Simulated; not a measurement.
Species: the curium ion Cm45+. Configuration: [Kr] 4d10 4f5.

All-electron calculation, scalar-relativistic Kohn-Sham, LB94 model potential, spin-polarised, spherical densities, finite nucleus; open shells are filled with parallel spins first (spin-orbit coupling, left out, can overturn this in heavy ions); Fermi nuclear charge, rms radius 5.8153 fm. Program: a radial shooting solver on a logarithmic mesh with Libxc functionals.

Energy parts (Ry):
kinetic: 72231.6276
electron-nucleus: -145421.9479
Hartree: 14171.8623
(The LB94 potential has no energy functional, so no total or exchange-correlation energy is given.)

Orbitals (lengths in bohr, moments of r in powers of bohr; <r^-3> diverges for s and p1/2; r(max) is where P^2 peaks; r(90%) holds 90 % of the orbital's charge):
| orbital | occ. | eigenvalue (Ry) | r(max) | <1/r> | r(90%) | <r^-3> |
|---|---|---|---|---|---|---|
| 1s down | 1 | -9633.009 | 0.007502 | 132.7 | 0.0238 | - |
| 1s up | 1 | -9633.008 | 0.007502 | 132.7 | 0.0238 | - |
| 2s down | 1 | -1949.946 | 0.04514 | 31.33 | 0.0839 | - |
| 2s up | 1 | -1949.924 | 0.04514 | 31.33 | 0.0839 | - |
| 2p down | 3 | -1622.329 | 0.03905 | 25.56 | 0.0828 | 57400 |
| 2p up | 3 | -1622.310 | 0.03905 | 25.56 | 0.0828 | 57400 |
| 3s up | 1 | -605.3705 | 0.1279 | 11.55 | 0.203 | - |
| 3s down | 1 | -605.2996 | 0.1279 | 11.56 | 0.202 | - |
| 3p up | 3 | -515.0494 | 0.1316 | 9.950 | 0.213 | 14310 |
| 3p down | 3 | -514.9321 | 0.1316 | 9.958 | 0.213 | 14330 |
| 3d up | 5 | -442.1864 | 0.1078 | 9.182 | 0.201 | 1528 |
| 3d down | 5 | -442.1184 | 0.1077 | 9.188 | 0.200 | 1530 |
| 4s up | 1 | -252.3860 | 0.2784 | 5.281 | 0.409 | - |
| 4s down | 1 | -251.5454 | 0.2785 | 5.275 | 0.409 | - |
| 4p up | 3 | -221.2280 | 0.2970 | 4.657 | 0.439 | 4329 |
| 4p down | 3 | -220.4465 | 0.2971 | 4.649 | 0.440 | 4310 |
| 4d up | 5 | -192.8296 | 0.2951 | 4.288 | 0.452 | 446.3 |
| 4d down | 5 | -192.0608 | 0.2953 | 4.280 | 0.453 | 444.4 |
| 4f up | 5 | -165.7892 | 0.2447 | 4.022 | 0.431 | 109.6 |
| 4f down | 0 | -165.0412 | 0.2443 | 4.023 | 0.432 | 109.9 |

The highest occupied level is 4f up at -2255.7 eV. The spin density at the nucleus is -33.6 e/bohr^3 (1s 0.3, 2s 11.9, 3s -154.9, 4s 109.0). Spin moment in Bohr magnetons: 5.

The run behind this took 0.19 s of wall time on one thread (processor not recorded).
